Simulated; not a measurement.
`C[NH][Ga]([F])[F]` + CH₃OH → `C[O][Ga]([F])[F]` + CH₃NH₂ at 500 K and 1 bar (ligand exchange at a Ga–N bond).

Calculated with an electronic-structure code (gas phase, PBE0-D4/def2-TZVP geometries, no zero-point term in ΔE). CCSD(T)/CBS is the MP2 limit (def2-TZVPP, def2-QZVPP) plus CCSD(T) − MP2 in def2-TZVPP, frozen cores. This one scheme is used for every species. For Ga outer-core shells are correlated without core-valence functions, which leaves a few kJ/mol of doubt a bond. Scalar relativity is left out up to krypton. One conformer a species, not always the lowest.

| species | CCSD(T)/CBS energy (Eh) | H − E (kJ/mol) | S (J/(mol·K)) |
| --- | --- | --- | --- |
| `C[NH][Ga]([F])[F]` | -2218.78622 | 198.2 | 417.7 |
| CH₃OH | -115.61712 | 157.0 | 265.4 |
| `C[O][Ga]([F])[F]` | -2238.65049 | 163.6 | 414.7 |
| CH₃NH₂ | -95.75281 | 191.8 | 270.3 |

H − E and S are ideal-gas, rigid-rotor, harmonic terms from PBE0-D4/def2-TZVP, for one conformer and one mirror image of each species. 1 Eh = 2625.50 kJ/mol, R = 8.31446 J/(mol·K).

Task: By hand: ΔE, ΔH, ΔS and ΔG.

Result: ΔE = (-2238.65049) + (-95.75281) − (-2218.78622) − (-115.61712) = 0.00004 Eh = 0.1 kJ/mol. Δ(H − E) = 163.6 + 191.8 − 198.2 − 157.0 = 0.2, so ΔH = 0.3 kJ/mol. ΔS = 414.7 + 270.3 − 417.7 − 265.4 = 1.9 J/(mol·K). ΔG = 0.3 − 500 × (1.9)/1000 = -0.6 kJ/mol.

Task: By hand: the equilibrium constant, and the temperature at which ΔG would vanish if ΔH and ΔS stayed fixed.

Result: log₁₀ K = −ΔG/(RT ln 10) = 0.1. ΔG = 0 at ΔH/ΔS = 158 K, though so small a ΔH makes that figure unsure.

TΔS isn't small against ΔH here. The sign of ΔG lies within the doubt. A doubt of 5 kJ/mol in ΔE shifts log₁₀ K by 0.5 here. Other conformers and mirror images would add mixing entropy, several J/(mol·K) or more a flexible species. Modes under 60 cm⁻¹, often nearly free rotors, make the harmonic entropy too high. These are equilibria of isolated gas molecules and say nothing of rates. Largest T1 diagnostic: 0.014 (customary marks: 0.02 for closed shells, 0.045 for open ones).

Wall times of runs on species here (6 to 9 atoms): PBE0-D4/def2-TZVPP single point (4 runs), 1.1 to 7 s each on 2 to 4 threads; MP2/def2-QZVPP single point (3 runs), 4.9 to 46 s each on 2 to 4 threads; PBE0-D4/def2-TZVP relaxation (4 runs), 4.4 s to 2 min each on 2 to 4 threads; PBE0-D4/def2-TZVP vibrational analysis (4 runs), 25 s to 5.2 min each on 2 to 4 threads; CCSD(T)/def2-QZVPP single point, 87 s on 2 threads; CCSD(T)/def2-TZVPP single point (4 runs), 6.5 s to 3.3 min each on 2 to 4 threads. The processor was Arm Neoverse V1 (where recorded). Some hosts were shared, so the times are rough. The program was a development build.
